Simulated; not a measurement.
Reactions of CH4ClGaSe (`[CH3][Ga]([Cl])[SeH]`).

Program: an electronic-structure code. Geometries: PBE0-D4/def2-TZVP. ΔE: electronic, gas phase. CCSD(T)/CBS adds triple-zeta CCSD(T) − MP2 to the extrapolated MP2 energy (def2 sets, frozen cores). This one scheme is used for every species. DFT in def2-TZVPP. def2 core potentials past Kr. For Ga, Se, Sn outer-core shells are correlated without core-valence functions, which leaves a few kJ/mol of doubt a bond. Scalar relativity is left out up to krypton. One conformer a species, not always the lowest.

| reaction | CCSD(T)/CBS(def2) (kJ/mol) |
| --- | --- |
| `[CH3][Ga]([Cl])[SeH]` + `[Cl][SnH]([Cl])[Cl]` → `[Cl][Sn]([Cl])([Cl])[SeH]` + `[CH3][GaH][Cl]` | 32 |
| `[CH3][Ga]([Cl])[SeH]` + H–F → `[CH3][Ga]([F])[SeH]` + HCl | 36 |
| `[CH3][Ga]([Cl])[SeH]` + `C#CF` → `FC#C[SeH]` + `[CH3][GaH][Cl]` | 163 |
| `[CH3][Ga]([Cl])[SeH]` + `C=C(F)[SiH3]` → `C=C(F)[SiH2][SeH]` + `[CH3][GaH][Cl]` | 50 |
| `[CH3][Ga]([Cl])[SeH]` + H–F → `[F][Ga]([Cl])[SeH]` + CH₄ | -75 |
| `[CH3][Ga]([Cl])[SeH]` + HCl → `[CH3][Ga]([Cl])[Cl]` + H₂Se | -10 |
| `[CH3][Ga]([Cl])[SeH]` + `N=C=O` → `[CH3][Ga]([Cl])[N]=C=O` + H₂Se | ? |
| `[CH3][Ga]([Cl])[SeH]` + `C=[CH][AlH][NH2]` → `C=[CH][Ga]([CH3])[Cl]` + `[NH2][AlH][SeH]` | ? |
| `[CH3][Ga]([Cl])[SeH]` + `[GaH3]` → `[GaH2][SeH]` + `[CH3][GaH][Cl]` | -9 |
| `[CH3][Ga]([Cl])[SeH]` → `C[Se][GaH][Cl]` | ? |

Fill in the missing values. (An estimate is asked.)

Computed: `[CH3][Ga]([Cl])[SeH]` + `N=C=O` → `[CH3][Ga]([Cl])[N]=C=O` + H₂Se: +23.0 kJ/mol; `[CH3][Ga]([Cl])[SeH]` + `C=[CH][AlH][NH2]` → `C=[CH][Ga]([CH3])[Cl]` + `[NH2][AlH][SeH]`: -13.2 kJ/mol; `[CH3][Ga]([Cl])[SeH]` → `C[Se][GaH][Cl]`: +50.2 kJ/mol.

Largest T1 diagnostic: 0.018, for `N=C=O`.

Wall times of runs on species here (2 to 11 atoms): PBE0-D4/def2-TZVPP single point (23 runs), 0.15 to 6.5 s each on 2 to 4 threads; PBE0-D4/def2-TZVP vibrational analysis (22 runs), 1.2 s to 3.7 min each on 2 to 4 threads, plus one NVIDIA H100 GPU for 2 of the runs. They ran on various AMD EPYC, Arm Neoverse and Intel Xeon processors (where recorded). Some hosts and some GPUs were shared, so the times are rough. The program was a development build.
